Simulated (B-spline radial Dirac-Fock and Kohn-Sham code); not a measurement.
**Atomic lawrencium: differential elastic cross section for electrons at 5 keV**

These are calculated numbers from a B-spline atomic structure program; the model is relativistic (Dirac) partial waves in the static field of the Dirac-Fock atom with Furness-McCarthy exchange, without polarisation or absorption potentials.

Input of the calculation (task.json; shells as n, l, electrons):

```json
{"items": [{
  "Z": 103,
  "q": 0,
  "cfg": [[1, 0, 2], [2, 0, 2], [2, 1, 6], [3, 0, 2], [3, 1, 6], [3, 2, 10], [4, 0, 2], [4, 1, 6], [4, 2, 10], [4, 3, 14], [5, 0, 2], [5, 1, 6], [5, 2, 10], [5, 3, 14], [6, 0, 2], [6, 1, 6], [7, 0, 2], [7, 1, 1]],
  "A": 266,
  "rrms": 5.9465,
  "do": "elastic",
  "energies": [[5000, 0]],
  "theta": [0, 1, 2, 3, 5, 7, 10, 15, 20, 25, 30, 40, 50, 60, 70, 80, 90, 100, 110, 120, 130, 140, 150, 160, 170, 180]
}]}
```

Run with: `python xray2_run.py task.json out`

| θ (°) | dσ/dΩ (a₀²/sr) | Sherman function |
| --- | --- | --- |
| 0 | 629 | 0.000 |
| 1 | 460 | 0.000 |
| 2 | 236 | 0.000 |
| 3 | 121 | 0.000 |
| 5 | 42.7 | 0.000 |
| 7 | 18.6 | 0.001 |
| 10 | 6.60 | 0.003 |
| 15 | 2.07 | 0.003 |
| 20 | 0.973 | -0.007 |
| 25 | 0.541 | -0.023 |
| 30 | 0.331 | -0.030 |
| 40 | 0.156 | 0.029 |
| 50 | 0.0854 | 0.118 |
| 60 | 0.0484 | 0.066 |
| 70 | 0.0325 | -0.176 |
| 80 | 0.0307 | -0.265 |
| 90 | 0.0340 | -0.098 |
| 100 | 0.0331 | 0.120 |
| 110 | 0.0239 | 0.340 |
| 120 | 0.0113 | 0.557 |
| 130 | 0.00671 | -0.062 |
| 140 | 0.0213 | -0.395 |
| 150 | 0.0575 | -0.237 |
| 160 | 0.106 | -0.129 |
| 170 | 0.147 | -0.058 |
| 180 | 0.163 | 0.000 |

Problem. What integrated cross sections go with this distribution?

Solution. The total elastic cross section is 6.02 a₀², the first transport cross section 0.553 a₀² and the second, weighted with (3/2) sin²θ, 0.661 a₀². The mean deflection is ⟨1 − cos θ⟩ = 0.0918, and 3.5 % of the collisions scatter beyond 90°.

On this grid of angles the cross section has minima near 80°, 130°.
